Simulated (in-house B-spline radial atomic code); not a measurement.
Inner levels of bohrium as electrons are removed. A shift is the extra binding of the orbital against the neutral atom ([Rn] 5f14 6d3/2(4) 6d5/2(1) 7s2). The density at the nucleus is averaged over the nuclear charge. Computed with a B-spline radial code for spherical atoms: Dirac-Hartree-Fock, jj configuration that fills j = l - 1/2 first, finite nuclei.

For ions that NIST doesn't list, the configuration is carried over from the isoelectronic series.

A number in brackets counts the electrons of a j subshell.

```tsv
ion	configuration	shift of 2p3/2 (eV)	shift of 3p3/2 (eV)	shift of 3p1/2 (eV)	radius of 2p3/2 (bohr)	radius of 3p3/2 (bohr)	radius of 3p1/2 (bohr)	Σ<r²> (bohr²)	change of density at nucleus (bohr⁻³)
Bh37+	[Xe] 4f14 5d3/2(2)	1232.46	1212.12	1218.75	0.047066	0.12941	0.10738	5.9676	1020.1
Bh38+	[Xe] 4f14 5d3/2(1)	1289.84	1266.22	1273.39	0.047064	0.12939	0.10737	5.5926	2500.9
Bh39+	[Xe] 4f14	1347.98	1320.96	1328.69	0.047062	0.12936	0.10735	5.2262	4015.2
Bh40+	[Kr] 4d10 4f14 5s2 5p1/2(2) 5p3/2(3)	1406.84	1376.31	1385.2	0.04706	0.12935	0.10733	4.8834	5868.1
Bh41+	[Kr] 4d10 4f14 5s2 5p1/2(2) 5p3/2(2)	1466.33	1432.18	1442.28	0.047058	0.12934	0.10732	4.5469	7754.2
Bh42+	[Kr] 4d10 4f14 5s2 5p1/2(2) 5p3/2(1)	1526.44	1488.58	1499.9	0.047056	0.12932	0.1073	4.2165	9673.3
Bh43+	[Kr] 4d10 4f14 5s2 5p1/2(2)	1587.17	1545.5	1558.09	0.047054	0.12931	0.10729	3.8922	11625.7
Bh44+	[Kr] 4d10 4f14 5s2 5p1/2(1)	1655.18	1608.83	1621.19	0.04705	0.12927	0.10728	3.6306	6754.6
Bh45+	[Kr] 4d10 4f14 5s2	1723.91	1672.74	1684.87	0.047046	0.12924	0.10728	3.3737	1743.9
Bh46+	[Kr] 4d10 4f14 5s1	1792.44	1736.98	1750.03	0.047043	0.12921	0.10726	3.1253	-33296
Bh47+	[Kr] 4d10 4f14	1861.61	1801.75	1815.73	0.047039	0.12917	0.10724	2.8808	-69133.9
Bh48+	[Kr] 4d10 4f5/2(6) 4f7/2(7)	1960.11	1898.71	1914.97	0.047041	0.1291	0.10722	2.7723	-67306.9
Bh49+	[Kr] 4d10 4f5/2(6) 4f7/2(6)	2060.07	1996.95	2015.61	0.047042	0.12903	0.1072	2.667	-65423.7
Bh50+	[Kr] 4d10 4f5/2(6) 4f7/2(5)	2161.46	2096.46	2117.63	0.047043	0.12896	0.10717	2.5646	-63484.5
Bh51+	[Kr] 4d10 4f5/2(6) 4f7/2(4)	2264.29	2197.23	2221.03	0.047045	0.12888	0.10715	2.4651	-61489.2
Bh52+	[Kr] 4d10 4f5/2(6) 4f7/2(3)	2368.55	2299.26	2325.8	0.047046	0.1288	0.10713	2.3683	-59437.5
Bh53+	[Kr] 4d10 4f5/2(6) 4f7/2(2)	2474.25	2402.54	2431.93	0.047047	0.12871	0.1071	2.2742	-57329.6
Bh54+	[Kr] 4d10 4f5/2(6) 4f7/2(1)	2581.38	2507.05	2539.43	0.047049	0.12863	0.10707	2.1826	-55165.6
Bh55+	[Kr] 4d10 4f5/2(6)	2689.93	2612.8	2648.27	0.04705	0.12854	0.10704	2.0934	-52945.3
Bh56+	[Kr] 4d10 4f5/2(5)	2802.09	2722.55	2758.51	0.047052	0.12845	0.10699	2.0084	-50533
Bh57+	[Kr] 4d10 4f5/2(4)	2915.72	2833.57	2870.06	0.047053	0.12836	0.10694	1.9256	-48061.8
Bh58+	[Kr] 4d10 4f5/2(3)	3030.82	2945.86	2982.91	0.047055	0.12826	0.10688	1.845	-45531.7
```

Run times: 23 timed runs behind this took 0.43 to 2.4 s of wall time each (median 0.79 s), on one thread (processor not recorded).
